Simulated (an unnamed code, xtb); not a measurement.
One start relaxed at several levels (xtb for GFN2-xTB, else the unnamed code in def2-TZVPD with def2 ECPs; the unnamed code runs restricted): [SnI3]−, start shape: trigonal planar.

```xyz
4

Sn     0.0000     0.0000     0.0000
I     -0.1445     2.0142    -1.8488
I     -2.1793    -0.5986     1.5454
I      2.3238    -1.4156     0.3034
```
Charge -1, spin multiplicity 1.

The start has about D3h symmetry, which a relaxation tends to keep; saddle points are then followed down their imaginary modes, and whether a run stops on one can hang on numerical noise. Bonds are judged by distance (1.2 times the sum of covalent radii, 1.32 for bridging hydrogen, 1.5 where pieces are held stiffly; atoms across a flat four-ring of two O, N, S or halogen bridges, and doubly bridged s-block atoms, are not joined).

```tsv
level	first stationary point	lowering from it (kcal/mol)	final structure	point group	I–Sn bonds (Å)	lowest mode (cm⁻¹)	rough cost (core-s, shared machine)
GFN2-xTB	first-order saddle, 49i cm⁻¹	9.0	same bonds, pyramidal, angles summing to 307°	C3v	2.837	46	-
PBE-D3(BJ)	___	___	___	C3v	___	40	200
```

Q: Estimate the withheld PBE-D3(BJ) entries.

A: 
- PBE-D3(BJ), first stationary point: first-order saddle, 68i cm⁻¹
- PBE-D3(BJ), lowering from it (kcal/mol): 14.1
- PBE-D3(BJ), final structure: same bonds, pyramidal, angles summing to 299°
- PBE-D3(BJ), I–Sn bonds (Å): 2.888
